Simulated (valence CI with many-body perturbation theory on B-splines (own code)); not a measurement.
E1 transitions of Pa LXXIX

Method: relativistic CI+MBPT: three valence electrons over a frozen Dirac-Fock core [Ne], radial functions for each j: 11 s, 11 p, 10 d, 8 f, 5 g, 2 h, with the one-electron correlation potential Σ1 (screened to all orders), the two-electron term Σ2, the three-electron term Σ3, Breit, model QED; selected single and double excitations, second order for the rest, scaled by the run's own slope (own B-spline code, finite nucleus).

The last digits are not significant, and no measured levels were compared; by estimate large intervals hold to a few tenths of a per cent, small ones and those within an open d or f shell to about a per cent.

Lines 151 to 200 of 579 in falling wavelength, among levels below 405.68 Ry, chosen from the strongest by gf and those to the six lowest levels. Wavelengths and rates use the calculated energies. Electric multipoles are in the length gauge, E1 and E2 with the static RPA response of the core. Weak lines are less certain than strong ones. Lines between different terms over intervals too small for the method are left out, as are lines whose strength nearly cancels. The highest levels of a list are the least certain.

Levels are named by their leading jj configuration (3d3/2^4 stands for four electrons in 3d with j = 3/2), which in mixed levels can hold well under half, so a name can repeat and another be missing. Letters in brackets count levels of one name in rising energy.

| λ vac (nm) | Upper | Lower | A (s⁻¹) | S (a.u.) |
| --- | --- | --- | --- | --- |
| 2.461 | (3p1/2 3d3/2 3d5/2) J=5/2 [b] | (3p1/2 3p3/2 3d3/2) J=3/2 [b] | 3.64e+11 | 1.61e-02 |
| 2.460 | (3s 3p3/2 3d5/2) J=5/2 [b] | (3s 3p3/2^2) J=3/2 | 1.34e+12 | 5.90e-02 |
| 2.457 | (3p3/2 3d3/2 3d5/2) J=9/2 [b] | (3p3/2^2 3d3/2) J=7/2 | 1.38e+12 | 1.01e-01 |
| 2.456 | (3d3/2 3d5/2^2) J=3/2 [a] | (3p3/2 3d3/2 3d5/2) J=5/2 [b] | 4.40e+11 | 1.29e-02 |
| 2.455 | (3p3/2^2 3d5/2) J=5/2 [b] | (3p3/2^3) J=3/2 | 1.57e+12 | 6.88e-02 |
| 2.455 | (3p3/2 3d3/2 3d5/2) J=3/2 [b] | (3p3/2^2 3d3/2) J=1/2 | 7.25e+11 | 2.12e-02 |
| 2.455 | (3p1/2 3d3/2 3d5/2) J=5/2 [a] | (3p1/2 3p3/2 3d3/2) J=5/2 [a] | 2.88e+11 | 1.26e-02 |
| 2.454 | (3d3/2 3d5/2^2) J=3/2 [a] | (3p3/2 3d3/2 3d5/2) J=3/2 [a] | 6.37e+11 | 1.86e-02 |
| 2.450 | (3s^2 3d5/2) J=5/2 | (3s^2 3p3/2) J=3/2 | 8.31e+11 | 3.62e-02 |
| 2.449 | (3s 3d5/2^2) J=5/2 | (3s 3p3/2 3d5/2) J=3/2 [a] | 2.16e+11 | 9.38e-03 |
| 2.448 | (3d3/2 3d5/2^2) J=7/2 [a] | (3p3/2 3d3/2 3d5/2) J=7/2 [a] | 4.46e+11 | 2.58e-02 |
| 2.447 | (3d3/2 3d5/2^2) J=3/2 [b] | (3p3/2 3d3/2 3d5/2) J=5/2 [d] | 9.36e+11 | 2.71e-02 |
| 2.447 | (3s 3d3/2 3d5/2) J=5/2 [a] | (3s 3p3/2 3d3/2) J=3/2 [a] | 6.53e+11 | 2.84e-02 |
| 2.447 | (3s 3p1/2 3d5/2) J=7/2 | (3s 3p1/2 3p3/2) J=5/2 | 6.28e+11 | 3.63e-02 |
| 2.445 | (3p1/2 3p3/2 3d5/2) J=3/2 [b] | (3s 3p3/2 3d3/2) J=1/2 [a] | 2.97e+11 | 8.57e-03 |
| 2.444 | (3p1/2 3p3/2 3d5/2) J=5/2 [b] | (3p1/2 3p3/2^2) J=3/2 | 1.14e+12 | 4.93e-02 |
| 2.441 | (3p3/2 3d5/2^2) J=3/2 [b] | (3p3/2^2 3d5/2) J=3/2 | 1.55e+12 | 4.44e-02 |
| 2.439 | (3p1/2 3d3/2 3d5/2) J=7/2 [b] | (3p1/2 3p3/2 3d3/2) J=5/2 [b] | 6.46e+11 | 3.70e-02 |
| 2.438 | (3d3/2 3d5/2^2) J=11/2 | (3p3/2 3d3/2 3d5/2) J=11/2 | 3.46e+11 | 2.97e-02 |
| 2.438 | (3s 3p3/2 3d5/2) J=7/2 [a] | (3s 3p3/2^2) J=5/2 | 9.09e+11 | 5.20e-02 |
| 2.434 | (3d3/2 3d5/2^2) J=1/2 | (3p3/2 3d3/2 3d5/2) J=1/2 [a] | 6.20e+11 | 8.83e-03 |
| 2.433 | (3d3/2 3d5/2^2) J=1/2 | (3p3/2 3d3/2 3d5/2) J=3/2 [a] | 5.44e+11 | 7.73e-03 |
| 2.430 | (3d3/2 3d5/2^2) J=5/2 [a] | (3p3/2 3d3/2 3d5/2) J=5/2 [a] | 2.72e+11 | 1.16e-02 |
| 2.429 | (3p1/2 3d3/2 3d5/2) J=3/2 [b] | (3p1/2 3p3/2 3d3/2) J=1/2 [b] | 4.38e+11 | 1.24e-02 |
| 2.427 | (3s 3d3/2 3d5/2) J=3/2 [a] | (3s 3p3/2 3d3/2) J=1/2 [b] | 3.49e+11 | 9.85e-03 |
| 2.427 | (3s 3p1/2 3d5/2) J=5/2 [a] | (3s 3p1/2 3p3/2) J=3/2 [a] | 7.61e+11 | 3.22e-02 |
| 2.426 | (3s 3p3/2 3d5/2) J=3/2 [b] | (3s 3p3/2^2) J=1/2 | 6.61e+11 | 1.86e-02 |
| 2.424 | (3p3/2 3d3/2 3d5/2) J=5/2 [c] | (3p3/2^2 3d3/2) J=3/2 [a] | 5.18e+11 | 2.18e-02 |
| 2.420 | (3s 3d5/2^2) J=5/2 | (3s 3p3/2 3d5/2) J=7/2 [a] | 1.89e+11 | 7.94e-03 |
| 2.417 | (3p1/2 3p3/2 3d5/2) J=7/2 [b] | (3p1/2 3p3/2^2) J=5/2 | 9.25e+11 | 5.16e-02 |
| 2.416 | (3p1/2 3d5/2^2) J=1/2 | (3p1/2 3p3/2 3d5/2) J=3/2 [b] | 1.10e+12 | 1.53e-02 |
| 2.415 | (3d3/2 3d5/2^2) J=3/2 [b] | (3p3/2 3d3/2 3d5/2) J=3/2 [c] | 2.92e+11 | 8.12e-03 |
| 2.411 | (3d3/2 3d5/2^2) J=7/2 [b] | (3p3/2 3d3/2 3d5/2) J=7/2 [b] | 6.39e+11 | 3.54e-02 |
| 2.405 | (3p1/2 3d5/2^2) J=7/2 | (3p1/2 3p3/2 3d5/2) J=7/2 [a] | 3.28e+11 | 1.80e-02 |
| 2.405 | (3p1/2 3d5/2^2) J=9/2 | (3p1/2 3p3/2 3d5/2) J=9/2 | 3.14e+11 | 2.16e-02 |
| 2.401 | (3p1/2 3d5/2^2) J=3/2 | (3p1/2 3p3/2 3d5/2) J=3/2 [a] | 7.89e+11 | 2.16e-02 |
| 2.400 | (3p1/2 3d5/2^2) J=5/2 | (3p1/2 3p3/2 3d5/2) J=5/2 [a] | 7.94e+11 | 3.25e-02 |
| 2.400 | (3p3/2 3d3/2 3d5/2) J=3/2 [b] | (3p3/2^2 3d3/2) J=3/2 [a] | 4.81e+11 | 1.31e-02 |
| 2.397 | (3p3/2 3d3/2 3d5/2) J=3/2 [c] | (3p3/2^2 3d3/2) J=1/2 | 2.54e+11 | 6.92e-03 |
| 2.393 | (3s 3d5/2^2) J=1/2 | (3s 3p3/2 3d5/2) J=1/2 | 5.60e+11 | 7.58e-03 |
| 2.392 | (3s 3d3/2 3d5/2) J=3/2 [a] | (3s 3p3/2 3d3/2) J=1/2 [a] | 2.86e+11 | 7.74e-03 |
| 2.386 | (3d3/2 3d5/2^2) J=9/2 | (3p3/2 3d3/2 3d5/2) J=9/2 [a] | 3.94e+11 | 2.65e-02 |
| 2.385 | (3s 3p1/2 3d5/2) J=5/2 [b] | (3s 3p1/2 3p3/2) J=5/2 | 1.66e+11 | 6.66e-03 |
| 2.379 | (3d5/2^3) J=9/2 | (3p3/2 3d5/2^2) J=11/2 | 1.11e+11 | 7.41e-03 |
| 2.375 | (3s 3d5/2^2) J=5/2 | (3s 3p3/2 3d5/2) J=5/2 [a] | 1.05e+12 | 4.17e-02 |
| 2.374 | (3s 3d3/2 3d5/2) J=9/2 | (3s 3p3/2 3d3/2) J=7/2 | 8.20e+11 | 5.41e-02 |
| 2.369 | (3d3/2 3d5/2^2) J=5/2 [b] | (3p3/2 3d3/2 3d5/2) J=5/2 [b] | 3.58e+11 | 1.41e-02 |
| 2.365 | (3s 3p1/2 3d5/2) J=3/2 | (3s 3p1/2 3p3/2) J=5/2 | 2.73e+10 | 7.14e-04 |
| 2.364 | (3s 3d5/2^2) J=3/2 | (3s 3p3/2 3d5/2) J=3/2 [a] | 6.01e+11 | 1.57e-02 |
| 2.351 | (3d5/2^3) J=3/2 | (3p3/2 3d5/2^2) J=5/2 [a] | 7.00e+11 | 1.79e-02 |

The calculation behind this took 64 s of wall time on one thread of Arm Neoverse V1. The host was shared, so the time is rough.
